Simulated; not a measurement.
**Molecular dynamics of NaH20BrO10**

input.yaml

```yaml
accuracy: low
crystal:
  lattice:
    - [7.647167, 0.0, 0.0]
    - [0.0, 7.647167, 0.0]
    - [0.0, 0.0, 7.647167]
  atoms:
    - { symbol: O, position: [0.42917221, 0.65646399, 0.08085552] }
    - { symbol: H, position: [0.53358834, 0.73350358, 0.08904122] }
    - { symbol: H, position: [0.46189552, 0.57702629, -0.01909407] }
    - { symbol: O, position: [0.45684291, 0.13853368, 0.31071292] }
    - { symbol: H, position: [0.42284615, 0.26116195, 0.29776402] }
    - { symbol: H, position: [0.44943051, 0.09088684, 0.18923319] }
    - { symbol: O, position: [0.08342308, 0.62019163, 0.18987512] }
    - { symbol: H, position: [0.20257286, 0.64947856, 0.14568741] }
    - { symbol: H, position: [0.00279033, 0.69107136, 0.11636378] }
    - { symbol: O, position: [1.02213453, 0.61240912, 0.58644606] }
    - { symbol: H, position: [0.95989562, 0.69049213, 0.66783306] }
    - { symbol: H, position: [0.98368756, 0.64053926, 0.46753241] }
    - { symbol: O, position: [0.21039081, 0.20603553, 0.5706751] }
    - { symbol: H, position: [0.27375321, 0.12140725, 0.49802149] }
    - { symbol: H, position: [0.25375627, 0.32052916, 0.52473753] }
    - { symbol: O, position: [0.67875201, 0.25369515, 0.56821113] }
    - { symbol: H, position: [0.8050895, 0.24915329, 0.54942304] }
    - { symbol: H, position: [0.62490635, 0.18712408, 0.4710473] }
    - { symbol: O, position: [1.00566312, 0.22448452, 0.00924091] }
    - { symbol: H, position: [0.97063555, 0.29570417, 0.10947805] }
    - { symbol: H, position: [0.93139602, 0.1167007, 0.00860088] }
    - { symbol: O, position: [0.340791, 0.5201328, 0.49996129] }
    - { symbol: H, position: [0.37129995, 0.57049545, 0.38630283] }
    - { symbol: H, position: [0.22835618, 0.57802478, 0.53675785] }
    - { symbol: O, position: [0.49802572, 0.43246852, 0.82111358] }
    - { symbol: H, position: [0.49314942, 0.45858065, 0.69277471] }
    - { symbol: H, position: [0.60456327, 0.36100157, 0.83070696] }
    - { symbol: O, position: [0.4246525, 1.04758043, 0.96578306] }
    - { symbol: H, position: [0.5453803, 1.01347627, 0.93004095] }
    - { symbol: H, position: [0.35860881, 0.93511467, 0.95167424] }
    - { symbol: Na, position: [0.24297385, 0.26642591, 0.8523595] }
    - { symbol: Br, position: [0.80097935, 0.85767514, 0.94711975] }
basis:
  ecutwfc: 420.0
kpoints:
  mp_grid: { grid: [1, 1, 1] }
hamiltonian:
  xc: lda
scf:
  occupations: { method: fermi_dirac, width: 0.05 }
  lower_state_search: "off"
md:
  timestep: 0.5
  n_steps: 300
  ensemble: nvt_langevin
  temperature: 1000.0
  initial_velocities: maxwell_boltzmann
  seed: 435731
  friction: 0.02
```

Run as:

```bash
$ dft run input.yaml --threads 1 --pin off --max-ram 3072MiB --backend cpu --events-out ev --progress --plain --runs-dir out
```

It starts from a partly relaxed structure (largest force component 0.87 eV/Å).

Output, in part (step lines):

```
md step     0: t =     0.00 fs  T =   968.8 K  F+E_penalty+E_count = -10031.21848226 eV  E_kin = 4.007060 eV  (9 SCF iters)
md step     1: t =     0.50 fs  T =   962.6 K  F+E_penalty+E_count = -10031.10779100 eV  E_kin = 3.981761 eV  (8 SCF iters)
md step     2: t =     1.00 fs  T =   906.2 K  F+E_penalty+E_count = -10030.81942489 eV  E_kin = 3.748526 eV  (8 SCF iters)
md step     3: t =     1.50 fs  T =   814.4 K  F+E_penalty+E_count = -10030.45973581 eV  E_kin = 3.368550 eV  (8 SCF iters)
md step     4: t =     2.00 fs  T =   752.4 K  F+E_penalty+E_count = -10030.17569196 eV  E_kin = 3.112213 eV  (8 SCF iters)
md step     5: t =     2.50 fs  T =   704.8 K  F+E_penalty+E_count = -10030.07971609 eV  E_kin = 2.915363 eV  (6 SCF iters)
md step     6: t =     3.00 fs  T =   730.0 K  F+E_penalty+E_count = -10030.18124583 eV  E_kin = 3.019425 eV  (6 SCF iters)
md step     7: t =     3.50 fs  T =   778.3 K  F+E_penalty+E_count = -10030.37430615 eV  E_kin = 3.219363 eV  (7 SCF iters)
[... lines left out ...]
md step   300: t =   150.00 fs  T =   979.0 K  F+E_penalty+E_count = -10028.75622268 eV  E_kin = 4.049559 eV  (8 SCF iters)
```

The steps, from the saved trajectory:

```json
{"time (fs)": "0.0", "T (K)": "969", "potential energy less start (eV)": "0.000"}
{"time (fs)": "5.0", "T (K)": "796", "potential energy less start (eV)": "0.708"}
{"time (fs)": "10.0", "T (K)": "722", "potential energy less start (eV)": "1.238"}
{"time (fs)": "15.0", "T (K)": "725", "potential energy less start (eV)": "1.903"}
{"time (fs)": "20.0", "T (K)": "752", "potential energy less start (eV)": "2.071"}
{"time (fs)": "25.0", "T (K)": "824", "potential energy less start (eV)": "1.918"}
{"time (fs)": "30.0", "T (K)": "822", "potential energy less start (eV)": "2.008"}
{"time (fs)": "35.0", "T (K)": "780", "potential energy less start (eV)": "2.258"}
{"time (fs)": "40.0", "T (K)": "793", "potential energy less start (eV)": "2.521"}
{"time (fs)": "45.0", "T (K)": "818", "potential energy less start (eV)": "2.496"}
{"time (fs)": "50.0", "T (K)": "922", "potential energy less start (eV)": "2.559"}
{"time (fs)": "55.0", "T (K)": "911", "potential energy less start (eV)": "2.056"}
{"time (fs)": "60.0", "T (K)": "867", "potential energy less start (eV)": "1.954"}
{"time (fs)": "65.0", "T (K)": "932", "potential energy less start (eV)": "1.668"}
{"time (fs)": "70.0", "T (K)": "756", "potential energy less start (eV)": "2.475"}
{"time (fs)": "75.0", "T (K)": "945", "potential energy less start (eV)": "2.309"}
{"time (fs)": "80.0", "T (K)": "851", "potential energy less start (eV)": "2.773"}
{"time (fs)": "85.0", "T (K)": "853", "potential energy less start (eV)": "2.242"}
{"time (fs)": "90.0", "T (K)": "852", "potential energy less start (eV)": "2.220"}
{"time (fs)": "95.0", "T (K)": "926", "potential energy less start (eV)": "2.084"}
{"time (fs)": "100.0", "T (K)": "796", "potential energy less start (eV)": "2.460"}
{"time (fs)": "105.0", "T (K)": "813", "potential energy less start (eV)": "2.576"}
{"time (fs)": "110.0", "T (K)": "857", "potential energy less start (eV)": "2.811"}
{"time (fs)": "115.0", "T (K)": "1176", "potential energy less start (eV)": "2.446"}
{"time (fs)": "120.0", "T (K)": "1087", "potential energy less start (eV)": "3.103"}
{"time (fs)": "125.0", "T (K)": "1051", "potential energy less start (eV)": "2.638"}
{"time (fs)": "130.0", "T (K)": "1045", "potential energy less start (eV)": "3.017"}
{"time (fs)": "135.0", "T (K)": "1037", "potential energy less start (eV)": "3.183"}
{"time (fs)": "140.0", "T (K)": "1143", "potential energy less start (eV)": "2.615"}
{"time (fs)": "145.0", "T (K)": "1026", "potential energy less start (eV)": "2.803"}
{"time (fs)": "150.0", "T (K)": "979", "potential energy less start (eV)": "2.462"}
```

All steps were run. A run of 0.15 ps of so small a system gives no equilibrium averages. Limits of this set-up: coarse k mesh, low accuracy level.

Mean squared displacements from the first frame to the last, about the centre of mass: O 0.79 Å², H 1.73 Å², Na 0.32 Å², Br 0.13 Å².

Last frame:

```xyz
32
Lattice="7.6472 0.0000 0.0000 0.0000 7.6472 0.0000 0.0000 0.0000 7.6472" Properties=species:S:1:pos:R:3
O 3.097 5.734 0.704
H 3.892 6.203 1.030
H 3.519 5.461 -0.223
O 2.887 2.226 3.099
H 2.753 3.197 3.006
H 3.323 1.821 2.303
O 0.859 5.111 1.639
H 1.632 5.355 1.125
H 0.078 5.531 1.150
O 7.715 4.517 5.583
H 7.174 3.739 5.786
H 7.509 5.303 6.062
O 1.196 0.454 4.541
H 1.433 0.942 3.715
H 0.418 0.084 4.367
O 5.629 0.964 4.977
H 5.620 0.141 5.591
H 5.067 0.830 4.176
O 7.071 2.123 -0.346
H 6.850 1.200 -0.076
H 7.412 2.619 0.445
O 2.235 4.518 4.162
H 1.884 4.992 3.263
H 1.512 4.413 4.727
O 3.666 3.571 5.983
H 3.172 3.823 5.161
H 4.435 2.948 5.832
O 3.254 8.352 8.041
H 4.159 8.007 7.538
H 2.876 7.515 8.035
Na 1.850 1.949 6.355
Br 6.232 6.471 7.883
```

The run took 9.2 min on 1 thread of Arm Neoverse V1, with other jobs on the host, peak memory 0.42 GiB.
